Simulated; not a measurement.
`C=C[SiH]([SiH3])Cl` + NH₃ → `N[SiH]([SiH3])Cl` + `C=C` at 400 K and 1 bar (ligand exchange at the Si–C bond).

Isolated molecules relaxed with PBE0-D4/def2-TZVP; ΔE leaves out vibrations. CCSD(T)/CBS adds triple-zeta CCSD(T) − MP2 to the extrapolated MP2 energy (def2 sets, frozen cores). This one scheme is used for every species. Each species was taken in one conformer, which may not be the lowest.

| species | CCSD(T)/CBS energy (Eh) | H − E (kJ/mol) | S (J/(mol·K)) |
| --- | --- | --- | --- |
| `C=C[SiH]([SiH3])Cl` | -1118.27749 | 243.8 | 424.1 |
| NH₃ | -56.50880 | 104.2 | 203.1 |
| `N[SiH]([SiH3])Cl` | -1096.32520 | 197.3 | 393.4 |
| `C=C` | -78.48111 | 149.4 | 232.7 |

H − E and S are ideal-gas, rigid-rotor, harmonic terms from PBE0-D4/def2-TZVP, for one conformer and one mirror image of each species. 1 Eh = 2625.50 kJ/mol, R = 8.31446 J/(mol·K).

Task: By hand: ΔE, ΔH, ΔS and ΔG.

Result: ΔE = (-1096.32520) + (-78.48111) − (-1118.27749) − (-56.50880) = -0.02002 Eh = -52.6 kJ/mol. Δ(H − E) = 197.3 + 149.4 − 243.8 − 104.2 = -1.3, so ΔH = -53.9 kJ/mol. ΔS = 393.4 + 232.7 − 424.1 − 203.1 = -1.1 J/(mol·K). ΔG = -53.9 − 400 × (-1.1)/1000 = -53.5 kJ/mol.

Task: By hand: the equilibrium constant, and the temperature at which ΔG would vanish if ΔH and ΔS stayed fixed.

Result: log₁₀ K = −ΔG/(RT ln 10) = 7.0. ΔG = 0 at ΔH/ΔS = 49000 K, far beyond where these terms or the molecules hold.

The number of gas molecules stays the same, so ΔS is small and ΔH decides. A doubt of 5 kJ/mol in ΔE shifts log₁₀ K by 0.7 here. Other conformers and mirror images would add mixing entropy, several J/(mol·K) or more a flexible species. These are equilibria of isolated gas molecules and say nothing of rates. Largest T1 diagnostic: 0.012 (customary marks: 0.02 for closed shells, 0.045 for open ones).

Wall-clock times of runs on species here (4 to 12 atoms): PBE0-D4/def2-TZVP relaxation (4 runs), 2.4 to 60 s each; PBE0-D4/def2-TZVP vibrational analysis (4 runs), 7.5 s to 3.4 min each. They ran on 2 to 4 threads of AMD EPYC 7R13 or Intel Xeon Platinum 8581C (where recorded). Some hosts were shared, and the program was a development build.
